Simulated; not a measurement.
Reactions of CH10AlNSi2, SMILES `C[SiH]([SiH3])[NH][AlH2]`.

Calculated with an electronic-structure code (gas phase, PBE0-D4/def2-TZVP geometries, no zero-point term in ΔE). CCSD(T)/CBS adds triple-zeta CCSD(T) − MP2 to the extrapolated MP2 energy (def2 sets, frozen cores). This one scheme is used for every species, atoms too. Functionals use def2-TZVPP. No spin–orbit coupling; open shells (•) take unrestricted orbitals. Spin–orbit coupling would lower the free atoms: a little for Al, C, Si. def2 core potentials past Kr. For As, I outer-core shells are correlated without core-valence functions, so the limit isn't a true one: a few kJ/mol of doubt a bond, and 10 to 20 or more in all where bonds break to atoms. Scalar relativity is left out up to krypton. One conformer a species, not always the lowest.

| reaction | CCSD(T)/CBS(def2) (kJ/mol) |
| --- | --- |
| `C[SiH]([SiH3])[NH][AlH2]` + HCl → `C[SiH](Cl)[NH][AlH2]` + SiH₄ | -122 |
| `C[SiH]([SiH3])[NH][AlH2]` → `[AlH2][NH][SiH3]` + `C[SiH]` | ? |
| `C[SiH]([SiH3])[NH][AlH2]` → Al• + C• + 10 H• + N• + 2 Si• | ? |
| `C[SiH]([SiH3])[NH][AlH2]` + `C=N` → `C=N[SiH](C)[SiH3]` + `[NH2][AlH2]` | 20 |
| `C[SiH]([SiH3])[NH][AlH2]` + CH₄ → `C[SiH](C)[NH][AlH2]` + SiH₄ | -2 |
| `C[SiH]([SiH3])[NH][AlH2]` + `N[SiH](N)S` → `CN[SiH](N)S` + `[AlH2][NH][SiH2][SiH3]` | ? |
| `C[SiH]([SiH3])[NH][AlH2]` + H₂O → `C[SiH](O)[SiH3]` + `[NH2][AlH2]` | -28 |
| `C[SiH]([SiH3])[NH][AlH2]` + `[AsH3]` → `C[SiH]([SiH3])[AsH2]` + `[NH2][AlH2]` | 16 |
| `C[SiH]([SiH3])[NH][AlH2]` → `C[SiH2][NH][AlH2]` + `[SiH2]` | 232 |
| `C[SiH]([SiH3])[NH][AlH2]` + HI → `C[SiH]([SiH3])I` + `[NH2][AlH2]` | -45 |

Question: Fill in the missing values. (An estimate is asked.)

Answer: The calculation gave: `C[SiH]([SiH3])[NH][AlH2]` → `[AlH2][NH][SiH3]` + `C[SiH]`: +236.3 kJ/mol; `C[SiH]([SiH3])[NH][AlH2]` → Al• + C• + 10 H• + N• + 2 Si•: +4862.1 kJ/mol; `C[SiH]([SiH3])[NH][AlH2]` + `N[SiH](N)S` → `CN[SiH](N)S` + `[AlH2][NH][SiH2][SiH3]`: +86.0 kJ/mol.

Largest T1 diagnostic: 0.018, for Al•.

Wall times of runs on species here (2 to 15 atoms): PBE0-D4/def2-TZVPP single point (22 runs), 0.2 to 7 s each on 2 to 4 threads, plus one NVIDIA H100 GPU for one of the runs; CCSD(T)/def2-TZVPP single point (22 runs), 0.25 s to 22 min each on 2 to 4 threads, plus one NVIDIA H100 GPU for one of the runs. They ran on various AMD EPYC and Arm Neoverse processors (where recorded). Some hosts and some GPUs were shared with other jobs. The program was a development build.
